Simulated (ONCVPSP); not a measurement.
Logarithmic derivatives: Pa (Z = 91), ONCV

protactinium (Pa), optimised norm-conserving Vanderbilt (ONCV), made with ONCVPSP 4.0.1 (PW91, non-relativistic). Core [Rn], reference 5f2 6d1 7s2. Waves: 7s: rc 4.00 bohr, ncon 5, nbas 10, qcut 1.5 1/bohr, 3 projectors, debl 1.9 Ha; p scattering state at 0.27 Ha: rc 4.20 bohr, ncon 4, nbas 8, qcut 2 1/bohr, 2 projectors, debl 2.4 Ha; 6d: rc 2.75 bohr, ncon 3, nbas 7, qcut 3.8 1/bohr, 2 projectors, debl 1.3 Ha; 5f: rc 1.45 bohr, ncon 4, nbas 8, qcut 9.9 1/bohr, 2 projectors, debl 1.6 Ha. Local part: polynomial inside 1.05 bohr (lpopt 3, dvloc0 0 Ha). Core correction: none.

In the p channel the program set the typed energies aside and used 0.050, 2.450 Ha.

The phase is arctan(r·R′/R) of the radial function R(r), unwrapped; energies in Ha, scanned from -2 to 5 Ha. A pole is an energy at which the radial function vanishes at the test radius. The pseudo phase is shifted by a multiple of π to meet the all-electron one at the reference energy, and phase errors are pseudo minus all-electron; the curves can meet again beyond the range given. Levels narrower than the energy grid can be missing from the lists of poles.

**Question.** For each channel, where are the poles, and over which energies does the pseudopotential scatter like the atom?

**Answer.**

| channel | radius (bohr) | reference energy (Ha) | poles, all-electron | poles, pseudo | unbroken range about the reference energy with phases within 0.05 rad | phase error 1 Ha above the reference energy (rad) |
| --- | --- | --- | --- | --- | --- | --- |
| s | 4.06 | -0.13 | -1.28, 0.45, 2.54 | 0.38, 0.48, 2.53, 4.86 | -1.2 to 0.4 | -3.142 |
| p | 4.26 | 0.05 | -0.78, 0.63, 2.55 | 0.52, 1.23, 2.55, 4.09 | -0.6 to 0.6 | -2.681 |
| d | 2.79 | -0.14 | 0.57, 4.33 | 0.57, 4.33 | below 2.0 | -0.000 |
| f | 1.47 | -0.31 | 1.27 | 1.27 | below 4.8 | -0.000 |

Note: ghosts flagged at negative energy: s at -237.8 eV, p at -174.7 eV (a further GHOST(-) flag falls on a real empty level of the atom); GHOST(+) flagged for s at 11.3 eV, d at 32.4 eV. A true bound ghost makes a file unfit for plane-wave use.

Phases in the s channel:

| E (Ha) | all-electron | pseudo |
| --- | --- | --- |
| -1.98 | 1.415 | -1.724 |
| -1.80 | 1.404 | -1.734 |
| -1.62 | 1.389 | -1.747 |
| -1.44 | 1.365 | -1.762 |
| -1.26 | -1.703 | -1.783 |
| -1.08 | -1.797 | -1.810 |
| -0.90 | -1.842 | -1.850 |
| -0.72 | -1.908 | -1.915 |
| -0.54 | -2.034 | -2.041 |
| -0.36 | -2.373 | -2.380 |
| -0.18 | -3.534 | -3.535 |
| 0.00 | -4.336 | -4.338 |
| 0.18 | -4.567 | -4.572 |
| 0.36 | -4.675 | -4.695 |
| 0.54 | -4.749 | -7.883 |
| 0.72 | -4.820 | -7.960 |
| 0.90 | -4.915 | -8.057 |
| 1.08 | -5.116 | -8.262 |
| 1.26 | -5.980 | -9.141 |
| 1.44 | -7.315 | -10.459 |
| 1.62 | -7.603 | -10.745 |
| 1.80 | -7.707 | -10.848 |
| 1.98 | -7.762 | -10.904 |
| 2.16 | -7.799 | -10.941 |
| 2.34 | -7.827 | -10.970 |
| 2.52 | -7.852 | -10.994 |
| 2.70 | -7.875 | -11.017 |
| 2.88 | -7.899 | -11.041 |
| 3.06 | -7.928 | -11.070 |
| 3.24 | -7.966 | -11.109 |
| 3.42 | -8.031 | -11.173 |
| 3.60 | -8.175 | -11.317 |
| 3.78 | -8.822 | -11.969 |
| 3.96 | -10.425 | -13.587 |
| 4.14 | -10.745 | -13.903 |
| 4.32 | -10.844 | -14.003 |
| 4.50 | -10.893 | -14.056 |
| 4.68 | -10.923 | -14.095 |
| 4.86 | -10.945 | -14.137 |

Cost: the ONCVPSP run behind this needed 12 s (wall time) on one thread (processor not recorded).
